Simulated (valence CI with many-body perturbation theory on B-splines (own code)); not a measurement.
The numbers below are computed, except where a source is named.
## Sensitivity of CI+MBPT for Cn71+

Level of theory: relativistic CI+MBPT: five valence electrons over a frozen Dirac-Fock core [Kr], a basis of 6 s, 6 p, 5 d, 5 f, 1 g functions for each j, with the one-electron correlation potential Σ1 (screened to all orders), the two-electron term Σ2, the three-electron term Σ3, Breit, model QED; selected single and double excitations, second order for the rest, scaled by the run's own slope (own B-spline code, finite nucleus).

No measured spectrum was set against this ion. As an estimate, large intervals hold to a few tenths of a per cent, small ones and those within an open d or f shell to about a per cent. The list stops below the first excitations out of the core. Only levels of the ground parity were solved; by the run's estimate the other parity begins above the list, which can be wrong where configurations are misplaced. The start configuration was taken from a lighter ion of the sequence.

The reference run has the lowest level (4d3/2^4 4d5/2) J=5/2 and an ionisation energy of 5328.53 eV. Its largest variational space holds 10000 state functions.

Levels are named by their leading jj configuration (3d3/2^4 stands for four electrons in 3d with j = 3/2), which in mixed levels can hold well under half, so a name can repeat and another be missing. Letters in brackets count levels of one name in rising energy.

Changed runs:
A. core polarisation of operators on → off
B. lowest core n in screening and Σ2 2 → 3
C. lowest core n in screening and Σ2 2 → 2
D. scale of Σ2 1 → 3 (bad on purpose)

Excitation energies of the reference run in cm⁻¹, and shifts in cm⁻¹:

```tsv
Level	Reference	A	B	C	D
(4d3/2^3 4d5/2^2) J=5/2 [a]	1188010	0	+5.0	0	+9099
(4d3/2^3 4d5/2^2) J=7/2 [a]	1249680	0	+8.6	0	+4777
(4d3/2^3 4d5/2^2) J=11/2	1261000	0	+22	0	+901
(4d3/2^3 4d5/2^2) J=3/2 [a]	1261410	0	-11	0	+8117
(4d3/2^3 4d5/2^2) J=9/2	1292080	0	+18	0	+1063
(4d3/2^3 4d5/2^2) J=5/2 [b]	1315700	0	-3.2	0	+3481
(4d3/2^3 4d5/2^2) J=7/2 [b]	1336770	0	+7.2	0	+925
(4d3/2^3 4d5/2^2) J=1/2	1346680	0	-7.2	0	+3754
(4d3/2^3 4d5/2^2) J=3/2 [b]	1448630	0	-45	0	+7246
Ionisation energy (eV)	5328.53	0	+0.0035	0	+8.64
```

No effect on these energies: A, C.

Timing: 5 timed runs behind this took 59 to 70 s of wall time each (median 67 s), on one thread of Arm Neoverse N1. The hosts were shared with other jobs.
